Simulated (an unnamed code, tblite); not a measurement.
Cost and result up the ladder for Ga(NMe3)2H3 (C₆H₂₁GaN₂) (30 atoms). Charge 0, multiplicity 1. Geometry: PBE-D4/def2-SVP.

```xyz
30

Ga   -0.0001   -0.0023   -0.0004
N    -2.3429    0.1564    0.1791
C    -2.7619    1.3294   -0.5913
C    -2.9070   -1.0772   -0.3731
C    -2.6659    0.3047    1.5998
H    -3.8687    1.4788   -0.5563
H    -2.4484    1.2075   -1.6465
H    -2.2646    2.2326   -0.1865
H    -2.5872   -1.1883   -1.4278
H    -2.5218   -1.9452    0.1968
H    -4.0236   -1.0816   -0.3308
H    -2.2768   -0.5687    2.1590
H    -2.1736    1.2143    1.9959
H    -3.7672    0.3837    1.7720
N     2.3429   -0.1562   -0.1778
C     2.8059    1.0335   -0.8955
C     2.8850   -0.2070    1.1819
C     2.6440   -1.3816   -0.9212
H     3.9154    1.0357   -1.0290
H     2.5093    1.9407   -0.3337
H     2.3242    1.0729   -1.8922
H     2.5811    0.7042    1.7336
H     2.4678   -1.0855    1.7116
H     4.0003   -0.2771    1.1848
H     2.2216   -2.2524   -0.3823
H     2.1692   -1.3316   -1.9205
H     3.7437   -1.5332   -1.0488
H     0.1510    1.4131    0.7425
H    -0.1268   -0.0601   -1.6002
H    -0.0251   -1.3597    0.8570
```

The unnamed code on 4 threads of Arm Neoverse V2 on a shared host; xTB runs through tblite. Times are rough, summed over both states, and most runs start from the orbitals of an earlier one. PBE0-D4/def2-TZVP serves as the yardstick here, not as an exact answer. The other state is a triplet.

The xTB rows come from tblite. HOMO above LUMO, or a gap near zero within one spin, warns that the state may not be the lowest or that an electron is smeared out.

xTB has no spin-polarisation term.

```json
{"level": "GFN2-xTB", "functions": "62"}
{"level": "GFN1-xTB", "functions": "83"}
{"level": "PBE-D4/def2-TZVP (with forces)", "functions": "422", "wall time": "43 s"}
{"level": "r2SCAN-D4/def2-TZVP", "functions": "422", "wall time": "1.9 min"}
{"level": "PBE0-D4/def2-TZVP", "functions": "422", "wall time": "2 min"}
```

Estimate what each level gives for the vertical triplet (eV).


```csv
level,vertical triplet (eV),difference from PBE0-D4/def2-TZVP (eV),remarks
GFN2-xTB,8.41,1.99,–
GFN1-xTB,7.29,0.87,–
PBE-D4/def2-TZVP (with forces),5.66,-0.76,gap within one spin near zero (triplet)
r2SCAN-D4/def2-TZVP,6.11,-0.31,–
PBE0-D4/def2-TZVP,6.42,0.00,–
```
